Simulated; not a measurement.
Someone proposes this structure and relaxes it. [F5Si2]+, multiplicity 1.

```xyz
7

F      2.0912    -1.4403     0.0502
Si     1.2424    -0.1878    -0.0223
F      2.3020     0.9835     0.0131
Si    -1.0709     0.1365    -0.0003
F     -1.6142    -0.3509     1.3986
F     -1.3170     1.6227    -0.2527
F     -1.6335    -0.7638    -1.1867
```
Charge +1, spin multiplicity 1.

### Question
Where does a relaxation with PBE0/def2-TZVP, unrestricted take it?

### Answer
After 6 energy evaluations the energy has fallen by 28.55 kJ/mol and the intended bonds are there. The end point (C1): very flat minimum (lowest mode 5i cm⁻¹; its symmetry is not resolved).

Final geometry:
Bonds (Å): F1–Si2 1.538, Si2–F3 1.537, Si2–Si4 2.412, Si4–F5 1.547, Si4–F6 1.546, Si4–F7 1.546; angles (°): F1–Si2–F3 114.1, F1–Si2–Si4 122.7, F3–Si2–Si4 123.2, Si2–Si4–F5 103.5, Si2–Si4–F6 103.8, Si2–Si4–F7 103.8, F5–Si4–F6 114.6, F5–Si4–F7 114.5, F6–Si4–F7 114.6.

No other multiplicity that converged ends lower. At the end point <S²> = 0.00. Bonds are judged by distance (1.2 times the sum of covalent radii, 1.32 for bridging hydrogen, 1.5 where pieces are held stiffly; atoms across a flat four-ring of two O, N, S or halogen bridges, and doubly bridged s-block atoms, are not joined).
